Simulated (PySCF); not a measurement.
**1-Bromoadamantane, C10H15Br: shieldings with and without spin–orbit coupling**

Mapped SMILES: `[Br:1][C@:2]12[CH2:3][C@H:4]3[CH2:5][C@H:6]([CH2:7][C@H:8]([CH2:9]3)[CH2:10]1)[CH2:11]2`. Hydrogens are named by the atom that carries them. Ha(C7) is cis to C3 on the ring; Ha(C9) is cis to C5 on the ring; Ha(C5) is cis to C7 on the ring; Hb(C7) is trans to C3 on the ring; Hb(C9) is trans to C5 on the ring; Hb(C5) is trans to C7 on the ring.

Calculated values (PySCF 2.14.0): GIAO shieldings, PBE/pcSseg-1 (x2c-TZVPall-2c with s functions decontracted on Br), isolated molecule, Gaussian nuclear model, structure from GFN2-xTB. The geometry comes from tight binding; its bonds to heavy atoms can be off by up to a tenth of an ångström.

Equivalent atoms are averaged.

Isotropic shieldings, spin-free X2C:
```json
{"atoms": "Br1", "σ (ppm)": "1712"}
{"atoms": "C2", "σ (ppm)": "98.1"}
{"atoms": "C3/C10/C11", "σ (ppm)": "126.8"}
{"atoms": "C4/C6/C8", "σ (ppm)": "141.8"}
{"atoms": "C5/C7/C9", "σ (ppm)": "140.7"}
{"atoms": "H(C3)/H(C10)/H(C11)", "σ (ppm)": "29.06"}
{"atoms": "H(C4)/H(C6)/H(C8)", "σ (ppm)": "29.44"}
{"atoms": "Ha(C5)/Hb(C7)/Ha(C9)", "σ (ppm)": "29.81"}
{"atoms": "Hb(C5)/Ha(C7)/Hb(C9)", "σ (ppm)": "29.74"}
```

Q: Give the shieldings of the two-component calculation and the changes.

A: 
| atoms | place against the nearest atom past Zn | spin change | σ, full (ppm) |
| --- | --- | --- | --- |
| Br1 | itself | +328 | 2040 |
| C2 | bonded | +13.0 | 111.1 |
| C3/C10/C11 | 2 bonds away | +0.6 | 127.4 |
| C4/C6/C8 | 3 bonds away | +0.9 | 142.6 |
| C5/C7/C9 | 4 bonds away | +0.7 | 141.4 |
| H(C3)/H(C10)/H(C11) | 3 bonds away | -0.05 | 29.02 |
| H(C4)/H(C6)/H(C8) | 4 bonds away | +0.05 | 29.48 |
| Ha(C5)/Hb(C7)/Ha(C9) | 5 bonds away | -0.06 | 29.75 |
| Hb(C5)/Ha(C7)/Hb(C9) | 5 bonds away | -0.01 | 29.73 |

Spin change: spin–orbit X2C less spin-free X2C; at a heavy nucleus it also holds the spin-dependent field terms, which shield all compounds of the element alike (a few ppm at F already). Among H and C the largest spin change is at C2 (bonded): shielded by 13.0 ppm, so its chemical shift falls against a spin-free estimate.

Q: How much does spin–orbit coupling lower the total energy, and what happens to the HOMO–LUMO gap?

A: With screened-nuclear spin–orbit coupling the energy falls by 2.1 eV, nearly all of it in the cores of the heavy atoms; the gap goes from 5.20 to 5.06 eV.

Run times: of two timed runs behind this (inputs of 26 atoms), the shorter took 84 s of wall time and the longer 2.5 min, on one thread of AMD EPYC 7B13. The hosts were shared, so the times are rough.
